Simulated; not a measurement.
Program: an electronic-structure code. Geometries: PBE0-D4/def2-TZVP. ΔE: electronic, gas phase. CBS: MP2 limit from def2 TZ/QZ plus the TZ coupled-cluster correction, frozen cores. DFT in def2-TZVPP. HSE06 is defined as in plane-wave codes. def2 core potentials past Kr. For Sb outer-core shells are correlated without core-valence functions, which leaves a few kJ/mol of doubt a bond. Each species was taken in one conformer, which may not be the lowest.

`[BH2][SbH][SiH3]` + `CB([SiH3])S` → `[CH3][SbH][SiH3]` + `BB([SiH3])S`  (redistribution)

Q: Is it downhill or uphill in electronic energy at CCSD(T)/CBS, and by how much? (Estimate.)

A: the program gave: Uphill: ΔE = +46.4 kJ/mol.

Q: What do these levels give: BLYP-D4, revPBE, r2SCAN, r2SCANh, r2SCAN0, HSE06, BHLYP, CAM-B3LYP, CCSD(T)/def2-SVP, MP2/def2-TZVPP, SCS-MP2/def2-TZVPP, MP2/CBS(def2)? (An estimate is asked.)

A: Computed: BLYP-D4 35.4, revPBE 38.4, r2SCAN 43.2, r2SCANh 45.0, r2SCAN0 47.5, HSE06 45.0, BHLYP 43.8, CAM-B3LYP 42.3, CCSD(T)/def2-SVP 58.6, MP2/def2-TZVPP 52.9, SCS-MP2/def2-TZVPP 48.6, MP2/CBS(def2) 51.2 kJ/mol.

Largest T1 diagnostic among the species: 0.016.

From r2SCAN to r2SCAN0 (25 % exact exchange), in def2-TZVPP and without D4, ΔE moves by +4.3 kJ/mol. Leaving LDA and LC-ωPBE aside and taking each functional with its dispersion term where it has one, the values, not all of them listed here, spread over 15.3 kJ/mol, from BLYP-D4 to PBE-QIDH. LDA lies +7.7 kJ/mol from PBE without D4.

Wall-clock times of runs on species here (9 to 11 atoms): BLYP-D4/def2-TZVPP single point (4 runs), 1.4 to 3.4 s each; CCSD(T)/def2-SVP single point (4 runs), 2.6 to 4.3 s each; PBE0-D4/def2-TZVP relaxation (4 runs), 19 to 90 s each; PBE0-D4/def2-TZVP vibrational analysis (4 runs), 87 s to 3.1 min each. They ran on 2 to 4 threads of various AMD EPYC and Arm Neoverse processors. The hosts were shared, and the program was a development build.
